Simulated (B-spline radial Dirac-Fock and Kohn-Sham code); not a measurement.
**Rf⁺: photoemission with 1010 eV photons**

System: Rf⁺ in the configuration [Rn] 5f14 6d1 7s2 (predicted ground configuration).

These are calculated numbers from a radial finite-basis atomic code; the model is independent-particle photoionisation in a Dirac-Hartree-Slater potential with a Latter tail, all multipoles, thresholds from Dirac-Fock ΔSCF. The asymmetry parameter β is from the dipole term alone. Kinetic energies are from the vacuum level. Open shells are spread statistically over j, without multiplet splitting.

```csv
subshell,electrons,binding (eV),kinetic (eV),σ (kb),β
4f5/2,6,729.7,280.3,1260,0.36
4f7/2,8,707.0,303.0,?,?
5s,2,560.9,449.1,19.1,0.59
5p1/2,2,467.8,542.2,12.4,0.05
5p3/2,4,343.5,666.5,76.2,0.54
5d3/2,4,206.6,803.4,73.7,0.29
5d5/2,6,188.1,821.9,119,0.84
5f5/2,6,32.61,977.4,124,0.82
5f7/2,8,29.72,980.3,159,0.87
6s,2,95.99,914.0,4.94,0.91
6p1/2,2,64.46,945.5,2.84,0.43
6p3/2,4,42.86,967.1,12.7,0.79
6d3/2,0.4,13.24,996.8,0.601,0.49
6d5/2,0.6,12.57,997.4,0.883,1.00
7s,2,14.05,995.9,0.653,0.96
```

Problem. What are σ and β for 4f7/2?

Solution. σ = 1660 kb, the largest of all subshells and 47 % of the total, and β = 0.38.
